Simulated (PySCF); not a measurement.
# Static response to an electric field

Compound: Zr(C5H4CHO)Cl3, C6H5Cl3OZr (singlet state).
Geometry (PBE0-D3(BJ)/def2-SVP, Å), atoms numbered from 1 in this order:
```xyz
16
C6H5Cl3OZr angstrom
Zr     0.4983   -0.0135   -1.4466
C     -0.8084   -0.0158    0.6757
C     -2.2819   -0.0814    0.6085
O     -2.9036   -1.1098    0.6695
C      0.0648   -1.1382    0.7541
C      1.3845   -0.6523    0.8116
C      1.3388    0.7716    0.7818
C     -0.0113    1.1649    0.7069
H     -2.7913    0.9086    0.5080
H     -0.2599   -2.1776    0.7501
H      2.2910   -1.2556    0.8545
H      2.2023    1.4362    0.7987
H     -0.3878    2.1864    0.6569
Cl     2.7152   -0.0161   -2.2168
Cl    -0.5531    1.8410   -2.4361
Cl    -0.5320   -1.8823   -2.4103
```

Level: B3LYP/def2-SVPD (PySCF), static field, nuclei fixed, core orbitals frozen in the response. The polarisability tensor in these axes (au):

```
x   164.76   4.62  -7.08
y     4.62 143.11  -1.23
z    -7.08  -1.23 139.64
```

Q: What are the eigenvalues, a third of the trace, and Δα (Δα² = ½Σ(αi − αj)² over the three pairs)?

A: Principal values 137.78, 142.18 and 167.56 au; mean 149.17 au = 22.11 Å³ = 24.60 × 10⁻⁴⁰ C²·m²/J; Δα = 27.84 au (19 % of the mean).

Q: What is the dipole moment, and where does it point?

A: (2.28, 1.81, 3.47) D, 4.52 D in size, pointing from the negative to the positive side. Measured along this direction, the outermost atoms are Cl16 at the negative end and H12 at the positive end.

Q: Molar refractivity from α?

A: Lorentz–Lorenz: R = (4π/3)N_A α = 2.5225 cm³/(mol·Å³) × 22.11 Å³ = 55.8 cm³/mol, in the limit of long wavelengths.

Q: How large is μ²/3kT at 400 K beside α?

A: In Gaussian units μ²/3kT = 123.49 Å³ against 22.11 Å³, a ratio of 5.59; the Debye molar polarisation (4π/3)N_A(α + μ²/3kT) is 367.3 cm³/mol, leaving out the vibrational part.

Q: Refractivity n − 1 of an ideal gas of it at 298.15 K and 1 atm, from the electronic α?

A: N = p/kT = 2.4615 × 10¹⁹ cm⁻³, so n − 1 = 2π × N × 22.11 × 10⁻²⁴ cm³ = 3419 × 10⁻⁶ at long wavelengths.

Q: Along which axes do the principal values lie, and how far do the nuclei extend along each?

A: Largest value along (0.95, 0.19, -0.25), where the nuclei span 6.26 Å; middle along (-0.19, 0.98, 0.04), 4.30 Å; least along (0.25, 0.00, 0.97), 3.89 Å. The response follows the extents in order.

Isolated species at its PBE0-D3(BJ)/def2-SVP geometry, gas phase. Atoms past krypton carry effective core potentials; spin–orbit coupling is left out.

Timing: the TDDFT B3LYP/def2-SVPD run behind this (16 atoms in its input) took 12 min on one thread of Arm Neoverse V2, with a peak memory of 1.7 GiB. The host was shared, so the time is rough.
